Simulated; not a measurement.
Geometry optimisation, DFT PBE, scalar-relativistic, plane waves, PAW.

The input (input.yaml):

```yaml
crystal:
  lattice:
    - [5.105311, 0.0, 0.0]
    - [2.552655, 4.421329, 0.0]
    - [0.0, 0.0, 15.168469]
  atoms:
    - { symbol: Cu, position: [0.1666667, 0.1666667, 0.0659262] }
    - { symbol: Cu, position: [0.6666667, 0.1666667, 0.0659262] }
    - { symbol: Cu, position: [0.1666667, 0.6666667, 0.0659262] }
    - { symbol: Cu, position: [0.6666667, 0.6666667, 0.0659262] }
    - { symbol: Cu, position: [-0.1666667, 0.3333333, 0.203332] }
    - { symbol: Cu, position: [0.3333333, 0.3333333, 0.203332] }
    - { symbol: Cu, position: [-0.1666667, 0.8333333, 0.203332] }
    - { symbol: Cu, position: [0.3333333, 0.8333333, 0.203332] }
    - { symbol: Cu, position: [0.0, 0.0, 0.3407377] }
    - { symbol: Cu, position: [0.5, 0.0, 0.3407377] }
    - { symbol: Cu, position: [0.0, 0.5, 0.3407377] }
    - { symbol: Cu, position: [0.5, 0.5, 0.3407377] }
    - { symbol: Cu, position: [0.5205605, 0.2370529, 0.4983014] }
basis:
  ecutwfc: 420.0
kpoints:
  mp_grid: { grid: [4, 4, 1] }
hamiltonian:
  xc: pbe
  pseudopotentials: { kind: paw, paw: { folder: soft_1 } }
scf:
  occupations: { method: gaussian, width: 0.05 }
  lower_state_search: "off"
relax:
  f_tol: 0.03
  max_steps: 60
  adjacent_minimum: "off"
  constraints: [{ sites: [0, 1, 2, 3] }]
```

Launched with:

```bash
$ dft run input.yaml --threads 4 --pin off --max-ram 10240MiB --backend cpu --events-out ev --progress --plain --runs-dir out
```

Q: Where does it end, and by what steps?

A: It converged. The force dipped under the threshold on the way, but the program's further checks kept it going. Limits of this set-up: coarse k mesh, thin slab, slab without dipole correction. After 7 steps the energy has fallen by 0.608 eV; Cu13 moved furthest, 0.86 Å.

```
step  energy less start (eV)  largest force component (eV/Å)  accepted
   0                  0.0000                           1.599       yes
   1                 -0.3044                           1.274       yes
   2                 -0.4961                           0.351       yes
   3                 -0.5677                           0.162       yes
   4                 -0.5946                           0.081       yes
   5                 -0.6070                           0.018       yes
   6                 -0.6070                           0.018       yes
   7                 -0.6077                           0.015       yes
```

```xyz
13
Lattice="5.1053 0.0000 0.0000 2.5527 4.4213 0.0000 0.0000 0.0000 15.1685" Properties=species:S:1:pos:R:3
Cu 1.276 0.737 1.000
Cu 3.829 0.737 1.000
Cu 2.553 2.948 1.000
Cu 5.105 2.948 1.000
Cu -0.005 1.481 3.072
Cu 2.541 1.481 3.072
Cu 1.268 3.685 3.072
Cu 3.820 3.689 3.076
Cu 0.002 -0.001 5.132
Cu 2.521 0.001 5.134
Cu 1.259 2.220 5.214
Cu 3.812 2.237 5.134
Cu 3.827 0.738 6.995
```

Time of the run: 70 s on 4 threads of AMD EPYC 7R13 Processor (Zen 3), on a shared host, peak memory 1.4 GiB.
